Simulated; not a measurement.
Results of a calculation; reference values are marked as such.
Neutral tungsten, 74 electrons, occupied as [Xe] 4f14 5d4 6s2. Level of theory: Dirac Kohn-Sham, BLYP, spin-unpolarised, spherical densities, point nucleus; open shells fill j = l - 1/2 first (a radial shooting solver on a logarithmic mesh with Libxc functionals).

Normalised radial functions P(r) = r R(r) (large component), r in bohr:

r           5s1/2    5d5/2
0.001462   0.0857   0.0000
0.001981   0.1058   0.0000
0.002685   0.1283   0.0000
0.003668   0.1525   0.0001
0.004971   0.1740   0.0003
0.006736   0.1881   0.0006
0.009203   0.1861   0.0015
0.01247    0.1569   0.0034
0.0169     0.0896   0.0076
0.02309   -0.0235   0.0165
0.0313    -0.1607   0.0333
0.04242   -0.2742   0.0628
0.05795   -0.2784   0.1097
0.07853   -0.1006   0.1654
0.1064     0.2123   0.2058
0.1454     0.4249   0.1815
0.1971     0.2302   0.0509
0.2671    -0.3092  -0.1570
0.3649    -0.6234  -0.3090
0.4945    -0.1926  -0.2398
0.6702     0.6525   0.0559
0.9083     1.1385   0.4229
1.241      0.9504   0.6765
1.682      0.4748   0.7156
2.279      0.1426   0.5940
3.114      0.0225   0.4013
4.22       0.0018   0.2249
5.719      0.0001   0.1001
7.813      0.0000   0.0318
10.59      0.0000   0.0069

5s1/2: eigenvalue -78.211 eV, 4 radial nodes at r = 0.0218, 0.0872, 0.227, 0.532 bohr, <r> = 1.07 bohr, 90 % of the charge inside 1.54 bohr. 5d5/2 (empty): eigenvalue -3.794 eV, 2 radial nodes at r = 0.213, 0.639 bohr, <r> = 2.15 bohr, 90 % of the charge inside 3.51 bohr.

Cost: the run behind this took 0.21 s (wall time) on one thread (processor not recorded).
